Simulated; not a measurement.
`C[N](C)[Cd][SH]` + `CNC` → `C[N](C)[Cd][N](C)C` + H₂S  (ligand exchange at a Cd–S bond)

Calculated with an electronic-structure code (gas phase, PBE0-D4/def2-TZVP geometries, no zero-point term in ΔE). CBS: MP2 limit from def2 TZ/QZ plus the TZ coupled-cluster correction, frozen cores. This one scheme is used for every species. DFT in def2-TZVPP. def2 core potentials past Kr. For Cd outer-core shells are correlated without core-valence functions, which leaves a few kJ/mol of doubt a bond. One conformer a species, not always the lowest.

```json
{"level": "PBE-D4", "ΔE (eV)": "1.15"}
{"level": "PBE0-D4", "ΔE (eV)": "1.25"}
{"level": "ωB97M-V", "ΔE (eV)": "1.23"}
{"level": "B2PLYP", "ΔE (eV)": "1.19"}
{"level": "PBE", "ΔE (eV)": "1.20"}
{"level": "CCSD(T)/def2-TZVPP", "ΔE (eV)": "1.12"}
{"level": "MP2/def2-QZVPP", "ΔE (eV)": "1.16"}
{"level": "MP2/CBS(def2)", "ΔE (eV)": "1.20"}
```

What does CCSD(T)/CBS give? (Estimate.)

Computed: +1.21 eV. The listed levels differ from it by -0.06, 0.04, 0.02, -0.02, -0.01, -0.09, -0.05, -0.01 eV.

Largest T1 diagnostic among the species: 0.014.

From PBE to PBE0 (25 % exact exchange), in def2-TZVPP and without D4, ΔE moves by +0.09 eV. The D4 term adds −0.07 eV with B3LYP and −0.04 eV with PBE0; it sums over pairs of atoms, weighted by their polarisabilities, and B3LYP, whose exchange is more repulsive, gets the larger term.

B3LYP here is the variant with VWN-RPA as its local correlation; programs differ in this.

CCSD(T)/CBS has its own doubt, a few kJ/mol and more with outer-core shells, so smaller differences from it don't rank the levels.

Wall-clock times of runs on species here (3 to 19 atoms): PBE-D4/def2-TZVPP single point (4 runs), 0.2 to 11 s each on 2 threads, plus one NVIDIA H100 GPU for 2 of the runs; PBE0-D4/def2-TZVP vibrational analysis (2 runs), 2.9 to 67 s each on 2 threads. The processor was AMD EPYC 7R13 (where recorded). Some hosts and some GPUs were shared with other jobs. The program was a development build.
